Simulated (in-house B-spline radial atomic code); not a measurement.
Spin-orbit splittings of orbital energies (j = l + 1/2 less j = l - 1/2) and ratios of mean radii (lower j over upper j) along the 26-electron series, configuration [Ar] 3d8. Computed with a radial B-spline atomic code at the basis-set limit: Dirac-Hartree-Fock, average of the configuration, finite nuclei.

```json
{"ion": "Po58+", "Z": "84", "splitting of 3p (eV)": "602.6", "radius ratio of 3p": "0.91299", "splitting of 2p (eV)": "2479.1", "radius ratio of 2p": "0.85396", "splitting of 3d (eV)": "129.08", "radius ratio of 3d": "0.97012"}
{"ion": "At59+", "Z": "85", "splitting of 3p (eV)": "639.72", "radius ratio of 3p": "0.91056", "splitting of 2p (eV)": "2624.07", "radius ratio of 2p": "0.84992", "splitting of 3d (eV)": "136.5", "radius ratio of 3d": "0.96936"}
{"ion": "Rn60+", "Z": "86", "splitting of 3p (eV)": "678.77", "radius ratio of 3p": "0.90807", "splitting of 2p (eV)": "2776.25", "radius ratio of 2p": "0.8458", "splitting of 3d (eV)": "144.25", "radius ratio of 3d": "0.96859"}
{"ion": "Fr61+", "Z": "87", "splitting of 3p (eV)": "?", "radius ratio of 3p": "?", "splitting of 2p (eV)": "?", "radius ratio of 2p": "?", "splitting of 3d (eV)": "?", "radius ratio of 3d": "?"}
{"ion": "Ra62+", "Z": "88", "splitting of 3p (eV)": "?", "radius ratio of 3p": "?", "splitting of 2p (eV)": "?", "radius ratio of 2p": "?", "splitting of 3d (eV)": "?", "radius ratio of 3d": "?"}
{"ion": "Ac63+", "Z": "89", "splitting of 3p (eV)": "808.51", "radius ratio of 3p": "0.90026", "splitting of 2p (eV)": "3280.06", "radius ratio of 2p": "0.83293", "splitting of 3d (eV)": "169.52", "radius ratio of 3d": "0.96621"}
{"ion": "Th64+", "Z": "90", "splitting of 3p (eV)": "?", "radius ratio of 3p": "?", "splitting of 2p (eV)": "?", "radius ratio of 2p": "?", "splitting of 3d (eV)": "?", "radius ratio of 3d": "?"}
{"ion": "Pa65+", "Z": "91", "splitting of 3p (eV)": "906.52", "radius ratio of 3p": "0.89475", "splitting of 2p (eV)": "3658.99", "radius ratio of 2p": "0.82391", "splitting of 3d (eV)": "188.16", "radius ratio of 3d": "0.96457"}
{"ion": "U66+", "Z": "92", "splitting of 3p (eV)": "959.29", "radius ratio of 3p": "0.89191", "splitting of 2p (eV)": "3862.52", "radius ratio of 2p": "0.81927", "splitting of 3d (eV)": "198.04", "radius ratio of 3d": "0.96373"}
{"ion": "Np67+", "Z": "93", "splitting of 3p (eV)": "1014.81", "radius ratio of 3p": "0.889", "splitting of 2p (eV)": "4076.33", "radius ratio of 2p": "0.81452", "splitting of 3d (eV)": "208.32", "radius ratio of 3d": "0.96288"}
{"ion": "Pu68+", "Z": "94", "splitting of 3p (eV)": "1073.09", "radius ratio of 3p": "0.88602", "splitting of 2p (eV)": "4300.46", "radius ratio of 2p": "0.80969", "splitting of 3d (eV)": "219.01", "radius ratio of 3d": "0.96202"}
{"ion": "Am69+", "Z": "95", "splitting of 3p (eV)": "1134.38", "radius ratio of 3p": "0.88298", "splitting of 2p (eV)": "4535.8", "radius ratio of 2p": "0.80474", "splitting of 3d (eV)": "230.1", "radius ratio of 3d": "0.96115"}
{"ion": "Cm70+", "Z": "96", "splitting of 3p (eV)": "1198.83", "radius ratio of 3p": "0.87986", "splitting of 2p (eV)": "4782.91", "radius ratio of 2p": "0.79969", "splitting of 3d (eV)": "241.63", "radius ratio of 3d": "0.96027"}
{"ion": "Bk71+", "Z": "97", "splitting of 3p (eV)": "1266.52", "radius ratio of 3p": "0.87666", "splitting of 2p (eV)": "5042.13", "radius ratio of 2p": "0.79454", "splitting of 3d (eV)": "253.59", "radius ratio of 3d": "0.95938"}
{"ion": "Cf72+", "Z": "98", "splitting of 3p (eV)": "1337.64", "radius ratio of 3p": "0.8734", "splitting of 2p (eV)": "5314.15", "radius ratio of 2p": "0.78928", "splitting of 3d (eV)": "266.01", "radius ratio of 3d": "0.95847"}
{"ion": "Es73+", "Z": "99", "splitting of 3p (eV)": "1412.39", "radius ratio of 3p": "0.87005", "splitting of 2p (eV)": "5599.71", "radius ratio of 2p": "0.78391", "splitting of 3d (eV)": "278.88", "radius ratio of 3d": "0.95756"}
{"ion": "Fm74+", "Z": "100", "splitting of 3p (eV)": "1490.93", "radius ratio of 3p": "0.86663", "splitting of 2p (eV)": "5899.42", "radius ratio of 2p": "0.77843", "splitting of 3d (eV)": "292.23", "radius ratio of 3d": "0.95663"}
{"ion": "Md75+", "Z": "101", "splitting of 3p (eV)": "1573.49", "radius ratio of 3p": "0.86312", "splitting of 2p (eV)": "6214.13", "radius ratio of 2p": "0.77282", "splitting of 3d (eV)": "306.06", "radius ratio of 3d": "0.95569"}
{"ion": "No76+", "Z": "102", "splitting of 3p (eV)": "1660.28", "radius ratio of 3p": "0.85952", "splitting of 2p (eV)": "6544.6", "radius ratio of 2p": "0.76709", "splitting of 3d (eV)": "320.4", "radius ratio of 3d": "0.95475"}
{"ion": "Lr77+", "Z": "103", "splitting of 3p (eV)": "1751.47", "radius ratio of 3p": "0.85584", "splitting of 2p (eV)": "6891.53", "radius ratio of 2p": "0.76125", "splitting of 3d (eV)": "335.24", "radius ratio of 3d": "0.95378"}
{"ion": "Rf78+", "Z": "104", "splitting of 3p (eV)": "1847.38", "radius ratio of 3p": "0.85206", "splitting of 2p (eV)": "7256.1", "radius ratio of 2p": "0.75526", "splitting of 3d (eV)": "350.61", "radius ratio of 3d": "0.95281"}
{"ion": "Db79+", "Z": "105", "splitting of 3p (eV)": "1948.24", "radius ratio of 3p": "0.84819", "splitting of 2p (eV)": "7639.15", "radius ratio of 2p": "0.74915", "splitting of 3d (eV)": "366.51", "radius ratio of 3d": "0.95183"}
{"ion": "Sg80+", "Z": "106", "splitting of 3p (eV)": "2054.32", "radius ratio of 3p": "0.84422", "splitting of 2p (eV)": "8041.72", "radius ratio of 2p": "0.7429", "splitting of 3d (eV)": "382.97", "radius ratio of 3d": "0.95083"}
```

Question: Fill in the row of Fr61+.

Answer: splitting of 3p (eV): 719.85; radius ratio of 3p: 0.90552; splitting of 2p (eV): 2936.09; radius ratio of 2p: 0.84159; splitting of 3d (eV): 152.33; radius ratio of 3d: 0.96781.

Question: Fill in the row of Ra62+.

Answer: splitting of 3p (eV): 763.06; radius ratio of 3p: 0.90292; splitting of 2p (eV): 3103.88; radius ratio of 2p: 0.83731; splitting of 3d (eV): 160.75; radius ratio of 3d: 0.96701.

Question: Fill in the row of Th64+.

Answer: splitting of 3p (eV): 856.27; radius ratio of 3p: 0.89754; splitting of 2p (eV): 3464.88; radius ratio of 2p: 0.82847; splitting of 3d (eV): 178.65; radius ratio of 3d: 0.96539.

Question: With what power of Z does the column «splitting of 3d (eV)» change over this range?

Answer: A fit of the logarithm of its size against log Z from Z = 84 to 106 has slope 4.67. An unscreened hydrogenic electron would give 4 at low Z; screening and relativity both raise the apparent power.

Timing: 23 timed runs behind this needed 0.34 to 0.84 s of wall time each (median 0.53 s), on one thread (processor not recorded).
